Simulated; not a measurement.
# Nudged elastic band run: GeH₇OP

The input (input.yaml):

```yaml
crystal:
  periodic: [false, false, false]
  atoms:
    - { symbol: Ge, position_ang: [-0.173218, -0.457884, -0.172188] }
    - { symbol: H, position_ang: [-0.330648, -0.574952, 1.35274] }
    - { symbol: O, position_ang: [1.556087, -0.460998, -0.617556] }
    - { symbol: H, position_ang: [2.023, -1.236588, -0.290044] }
    - { symbol: H, position_ang: [-0.689509, 0.882408, -0.688209] }
    - { symbol: H, position_ang: [-0.887055, -1.633157, -0.859626] }
    - { symbol: P, position_ang: [2.169047, 2.65935, 1.51474] }
    - { symbol: H, position_ang: [2.278251, 1.504405, 0.684944] }
    - { symbol: H, position_ang: [1.417691, 3.380283, 0.540488] }
    - { symbol: H, position_ang: [0.995454, 2.174832, 2.167212] }
basis:
  gaussian: { orbitals: def2-SVP }
hamiltonian:
  xc: r2scanh
  dispersion: d4
neb:
  order_check: false
  images: 7
  f_tol: 0.05
  max_iterations: 60
  final_atoms:
    - { symbol: Ge, position_ang: [0.35506104, 0.38748854, -0.66153664] }
    - { symbol: H, position_ang: [-0.12109028, 0.04195614, 3.47780741] }
    - { symbol: O, position_ang: [1.65670325, -0.4797248, -1.51940195] }
    - { symbol: H, position_ang: [2.26273199, -0.92109963, -0.91464049] }
    - { symbol: H, position_ang: [-0.51734662, 0.93568841, -1.79142068] }
    - { symbol: H, position_ang: [-0.43198376, -0.58581857, 0.23475189] }
    - { symbol: P, position_ang: [1.12498105, 2.14457618, 0.64916907] }
    - { symbol: H, position_ang: [2.12297154, 1.3515899, 1.29166252] }
    - { symbol: H, position_ang: [2.02006781, 2.60538192, -0.36169239] }
    - { symbol: H, position_ang: [-0.11299602, 0.75766091, 3.22780226] }
  initial_path:
    images:
      - { positions_ang: [[-0.173218, -0.457884, -0.172188], [-0.330648, -0.574952, 1.35274], [1.556087, -0.460998, -0.617556], [2.023, -1.236588, -0.290044], [-0.689509, 0.882408, -0.688209], [-0.887055, -1.633157, -0.859626], [2.169047, 2.65935, 1.51474], [2.278251, 1.504405, 0.684944], [1.417691, 3.380283, 0.540488], [0.995454, 2.174832, 2.167212]] }
      - { positions_ang: [[-0.12380292, -0.34935764, -0.13253115], [-0.25543277, -0.4299724, 1.48591695], [1.59438815, -0.34468385, -0.60206175], [2.02962035, -1.16300585, -0.37960749], [-0.69658265, 0.96595468, -0.65865714], [-0.83101785, -1.55289166, -0.77725888], [1.95281876, 2.50706038, 1.33665826], [2.30435666, 1.53966114, 0.92187135], [1.51588358, 3.22642002, 0.32653336], [0.86886869, 1.83851418, 2.11163749]] }
      - { positions_ang: [[-0.07438784, -0.24083128, -0.09287429], [-0.18021755, -0.2849928, 1.61909391], [1.6326893, -0.2283697, -0.58656751], [2.0362407, -1.08942371, -0.46917099], [-0.7036563, 1.04950137, -0.62910527], [-0.7749807, -1.47262631, -0.69489176], [1.73659053, 2.35477076, 1.15857651], [2.33046231, 1.57491729, 1.1587987], [1.61407617, 3.07255703, 0.11257872], [0.74228338, 1.50219635, 2.05606298]] }
      - { positions_ang: [[-0.02497276, -0.13230492, -0.05321744], [-0.10500232, -0.1400132, 1.75227086], [1.67099046, -0.11205555, -0.57107326], [2.04286105, -1.01584156, -0.55873448], [-0.71072996, 1.13304805, -0.59955341], [-0.71894355, -1.39236097, -0.61252463], [1.52036229, 2.20248114, 0.98049477], [2.35656797, 1.61017343, 1.39572605], [1.71226875, 2.91869405, -0.10137592], [0.61569808, 1.16587853, 2.00048846]] }
      - { positions_ang: [[0.02444232, -0.02377857, -0.01356059], [-0.02978709, 0.0049664, 1.88544781], [1.70929161, 0.00425861, -0.55557901], [2.0494814, -0.94225941, -0.64829797], [-0.71780361, 1.21659473, -0.57000154], [-0.6629064, -1.31209562, -0.53015751], [1.30413405, 2.05019152, 0.80241302], [2.38267362, 1.64542957, 1.63265339], [1.81046134, 2.76483107, -0.31533056], [0.48911277, 0.82956071, 1.94491395]] }
      - { positions_ang: [[0.107097, 0.07903821, -0.1755546], [-0.05261289, 0.01421383, 2.28353771], [1.69614452, -0.11673724, -0.79653475], [2.10279405, -0.93696947, -0.7148836], [-0.66768936, 1.14636815, -0.87535633], [-0.60517574, -1.13052636, -0.33893016], [1.2593458, 2.07378768, 0.76410204], [2.3177481, 1.57196965, 1.54740568], [1.86286295, 2.72496878, -0.32692102], [0.33858557, 0.81158576, 2.26563603]] }
      - { positions_ang: [[0.18975168, 0.18185499, -0.33754861], [-0.07543869, 0.02346127, 2.68162761], [1.68299743, -0.23773309, -1.03749048], [2.1561067, -0.93167952, -0.78146923], [-0.61757511, 1.07614157, -1.18071111], [-0.54744508, -0.94895709, -0.14770281], [1.21455755, 2.09738385, 0.72579105], [2.25282258, 1.49850974, 1.46215796], [1.91526457, 2.68510649, -0.33851148], [0.18805837, 0.79361081, 2.58635811]] }
      - { positions_ang: [[0.27240636, 0.28467176, -0.49954263], [-0.09826448, 0.03270871, 3.07971751], [1.66985034, -0.35872895, -1.27844622], [2.20941934, -0.92638958, -0.84805486], [-0.56746087, 1.00591499, -1.4860659], [-0.48971442, -0.76738783, 0.04352454], [1.1697693, 2.12098002, 0.68748006], [2.18789706, 1.42504982, 1.37691024], [1.96766619, 2.6452442, -0.35010194], [0.03753118, 0.77563586, 2.90708018]] }
      - { positions_ang: [[0.35506104, 0.38748854, -0.66153664], [-0.12109028, 0.04195614, 3.47780741], [1.65670325, -0.4797248, -1.51940195], [2.26273199, -0.92109963, -0.91464049], [-0.51734662, 0.93568841, -1.79142068], [-0.43198376, -0.58581857, 0.23475189], [1.12498105, 2.14457618, 0.64916907], [2.12297154, 1.3515899, 1.29166252], [2.02006781, 2.60538192, -0.36169239], [-0.11299602, 0.75766091, 3.22780226]] }
```

Run as:

```bash
$ dft run input.yaml --threads 4 --pin off --max-ram 5120MiB --backend cpu --events-out ev --progress --plain --runs-dir out
```

Output, in part (warnings, iteration lines, the closing report on the highest movable image, with atoms numbered from 0):

```
NEB end point (image 0): max|allowed force component| = 7.885e-3 eV/Å (the criterion of neb.relax_end_points is 1.000e-2)
NEB end point (image 8): max|allowed force component| = 2.852e-2 eV/Å (the criterion of neb.relax_end_points is 1.000e-2)
NEB iter   1: max|band force component| = 2.319e1 eV/Å  barrier→ = 6.8113 eV  barrier← = 6.7916 eV  Δτ_max = 0.2000 Å  (245 SCF iters)
NEB iter   2: max|band force component| = 7.390e0 eV/Å  barrier→ = 3.9222 eV  barrier← = 3.9025 eV  Δτ_max = 0.2000 Å  (207 SCF iters)
NEB iter   3: max|band force component| = 4.021e0 eV/Å  barrier→ = 3.1126 eV  barrier← = 3.0929 eV  Δτ_max = 0.1990 Å  (193 SCF iters)
NEB iter   4: max|band force component| = 1.923e0 eV/Å  barrier→ = 2.9276 eV  barrier← = 2.9079 eV  Δτ_max = 0.2000 Å  (185 SCF iters)
NEB iter   5: max|band force component| = 9.988e-1 eV/Å  barrier→ = 2.6634 eV  barrier← = 2.6437 eV  Δτ_max = 0.1646 Å  (181 SCF iters)
NEB iter   6: max|band force component| = 9.799e-1 eV/Å  barrier→ = 2.3844 eV  barrier← = 2.3647 eV  Δτ_max = 0.2000 Å  (179 SCF iters)
NEB iter   7: max|band force component| = 1.067e0 eV/Å  barrier→ = 1.9086 eV  barrier← = 1.8889 eV  Δτ_max = 0.0997 Å  (178 SCF iters)
NEB iter   8: max|band force component| = 7.226e-1 eV/Å  barrier→ = 1.9290 eV  barrier← = 1.9093 eV  Δτ_max = 0.0997 Å  (178 SCF iters)
NEB iter   9: max|band force component| = 1.169e0 eV/Å  barrier→ = 1.8017 eV  barrier← = 1.7820 eV  CI = image 4  Δτ_max = 0.1003 Å  (174 SCF iters)
NEB iter  10: max|band force component| = 1.248e0 eV/Å  barrier→ = 1.8181 eV  barrier← = 1.7984 eV  CI = image 4  Δτ_max = 0.1993 Å  (170 SCF iters)
NEB iter  11: max|band force component| = 1.535e0 eV/Å  barrier→ = 1.7840 eV  barrier← = 1.7643 eV  CI = image 4  Δτ_max = 0.2000 Å  (179 SCF iters)
NEB iter  12: max|band force component| = 1.710e0 eV/Å  barrier→ = 1.8356 eV  barrier← = 1.8159 eV  CI = image 4  Δτ_max = 0.2000 Å  (176 SCF iters)
NEB iter  13: max|band force component| = 1.781e0 eV/Å  barrier→ = 2.4805 eV  barrier← = 2.4608 eV  CI = image 4  Δτ_max = 0.2000 Å  (179 SCF iters)
NEB iter  14: max|band force component| = 1.517e0 eV/Å  barrier→ = 2.9527 eV  barrier← = 2.9330 eV  CI = image 4  Δτ_max = 0.0988 Å  (178 SCF iters)
NEB iter  15: max|band force component| = 7.496e-1 eV/Å  barrier→ = 2.8523 eV  barrier← = 2.8326 eV  CI = image 4  Δτ_max = 0.1165 Å  (169 SCF iters)
NEB iter  16: max|band force component| = 3.352e-1 eV/Å  barrier→ = 2.7954 eV  barrier← = 2.7757 eV  CI = image 4  Δτ_max = 0.1499 Å  (176 SCF iters)
NEB iter  17: max|band force component| = 2.025e-1 eV/Å  barrier→ = 2.7732 eV  barrier← = 2.7535 eV  CI = image 4  Δτ_max = 0.1188 Å  (180 SCF iters)
NEB iter  18: max|band force component| = 3.642e-1 eV/Å  barrier→ = 2.7696 eV  barrier← = 2.7499 eV  CI = image 4  Δτ_max = 0.0602 Å  (175 SCF iters)
NEB iter  19: max|band force component| = 2.717e-1 eV/Å  barrier→ = 2.7537 eV  barrier← = 2.7340 eV  CI = image 4  Δτ_max = 0.0600 Å  (166 SCF iters)
NEB iter  20: max|band force component| = 2.423e-1 eV/Å  barrier→ = 2.7444 eV  barrier← = 2.7247 eV  CI = image 4  Δτ_max = 0.0600 Å  (165 SCF iters)
NEB iter  21: max|band force component| = 1.418e-1 eV/Å  barrier→ = 2.7354 eV  barrier← = 2.7157 eV  CI = image 4  Δτ_max = 0.0598 Å  (169 SCF iters)
NEB iter  22: max|band force component| = 1.202e-1 eV/Å  barrier→ = 2.7279 eV  barrier← = 2.7082 eV  CI = image 4  Δτ_max = 0.0597 Å  (168 SCF iters)
NEB iter  23: max|band force component| = 1.138e-1 eV/Å  barrier→ = 2.7215 eV  barrier← = 2.7018 eV  CI = image 4  Δτ_max = 0.0596 Å  (165 SCF iters)
NEB iter  24: max|band force component| = 1.198e-1 eV/Å  barrier→ = 2.7164 eV  barrier← = 2.6967 eV  CI = image 4  Δτ_max = 0.0596 Å  (164 SCF iters)
NEB iter  25: max|band force component| = 1.189e-1 eV/Å  barrier→ = 2.7124 eV  barrier← = 2.6927 eV  CI = image 4  Δτ_max = 0.0602 Å  (166 SCF iters)
NEB iter  26: max|band force component| = 1.385e-1 eV/Å  barrier→ = 2.7091 eV  barrier← = 2.6894 eV  CI = image 4  Δτ_max = 0.1223 Å  (162 SCF iters)
NEB iter  27: max|band force component| = 1.567e-1 eV/Å  barrier→ = 2.7054 eV  barrier← = 2.6857 eV  CI = image 4  Δτ_max = 0.1972 Å  (167 SCF iters)
NEB iter  28: max|band force component| = 1.095e-1 eV/Å  barrier→ = 2.7038 eV  barrier← = 2.6841 eV  CI = image 4  Δτ_max = 0.1176 Å  (166 SCF iters)
NEB iter  29: max|band force component| = 1.242e-1 eV/Å  barrier→ = 2.7029 eV  barrier← = 2.6832 eV  CI = image 4  Δτ_max = 0.0597 Å  (162 SCF iters)
NEB iter  30: max|band force component| = 9.456e-2 eV/Å  barrier→ = 2.7024 eV  barrier← = 2.6827 eV  CI = image 4  Δτ_max = 0.0594 Å  (161 SCF iters)
NEB iter  31: max|band force component| = 8.875e-2 eV/Å  barrier→ = 2.7022 eV  barrier← = 2.6825 eV  CI = image 4  Δτ_max = 0.0595 Å  (163 SCF iters)
NEB iter  32: max|band force component| = 6.789e-2 eV/Å  barrier→ = 2.7020 eV  barrier← = 2.6823 eV  CI = image 4  Δτ_max = 0.0589 Å  (161 SCF iters)
NEB iter  33: max|band force component| = 8.063e-2 eV/Å  barrier→ = 2.7018 eV  barrier← = 2.6821 eV  CI = image 4  Δτ_max = 0.0297 Å  (162 SCF iters)
NEB iter  34: max|band force component| = 6.880e-2 eV/Å  barrier→ = 2.7016 eV  barrier← = 2.6819 eV  CI = image 4  Δτ_max = 0.0297 Å  (161 SCF iters)
NEB iter  35: max|band force component| = 6.916e-2 eV/Å  barrier→ = 2.7015 eV  barrier← = 2.6818 eV  CI = image 4  Δτ_max = 0.0149 Å  (166 SCF iters)
NEB iter  36: max|band force component| = 2.835e-2 eV/Å  barrier→ = 2.7014 eV  barrier← = 2.6817 eV  CI = image 4  Δτ_max = 0.0000 Å  (342 SCF iters)
Total energy: -67951.14325259 eV, -2497.1584555936 hartree
Atom 0 at     0.091412     0.047150     0.027758 Å, force     0.008530    -0.006415     0.008990 eV/Å
Atom 1 at    -0.850098     0.654559     1.426688 Å, force     0.001070     0.002212     0.002873 eV/Å
Atom 2 at     1.330621     0.139084    -1.267604 Å, force    -0.000585     0.003673    -0.016891 eV/Å
Atom 3 at     2.221336    -0.059812    -0.956551 Å, force     0.000269    -0.000753     0.006913 eV/Å
Atom 4 at    -1.107601     0.397419    -0.848935 Å, force    -0.002181    -0.000611    -0.001474 eV/Å
Atom 5 at     0.284313    -1.268428     0.780685 Å, force    -0.002571     0.001245    -0.000399 eV/Å
Atom 6 at     1.716200     1.912138     1.483917 Å, force     0.001307    -0.004654     0.001268 eV/Å
Atom 7 at     2.639812     0.832961     1.363881 Å, force     0.000604     0.001124     0.000401 eV/Å
Atom 8 at     1.937549     2.415554     0.172375 Å, force    -0.001212     0.000115     0.000656 eV/Å
Atom 9 at     0.095558     1.167074     1.450286 Å, force    -0.005231     0.004066    -0.002336 eV/Å
Dipole moment:     0.030097    -0.267382     0.030760 e Å
```

The run converged. Beside the main top the profile has a ripple of under 15 meV (maxima at images 1, 4), which may be a very shallow well or noise. Neighbouring images differ by up to 2.6 eV, so the band resolves the path poorly. A vibrational analysis at the climbing image gives one clearly imaginary mode, 1448i cm⁻¹: a first-order saddle point. The orbitals stay closed-shell, which can raise the energy where a bond breaks towards radicals; this wasn't checked here.

Final band (atoms are numbered from 1 in the order of the input):

```csv
image,path coordinate (Å),energy (eV),Ge1–H2 (Å),P7–H10 (Å),Ge1–P7 (Å)
0,0.00,0.00,1.54,1.43,4.25
1,1.66,0.03,1.54,1.43,4.53
2,3.32,0.02,1.54,1.43,4.47
3,4.98,0.15,1.54,1.43,3.88
4,6.64,2.70,1.79,1.78,2.87
5,8.17,0.16,2.72,2.58,2.35
6,9.70,0.02,3.99,3.40,2.32
7,11.23,0.02,4.38,3.21,2.32
8,12.77,0.02,4.18,3.18,2.32
```

The run took 6.3 min on 4 threads of AMD EPYC 7B13 (Zen 3) (shared host), peak memory 0.27 GiB.
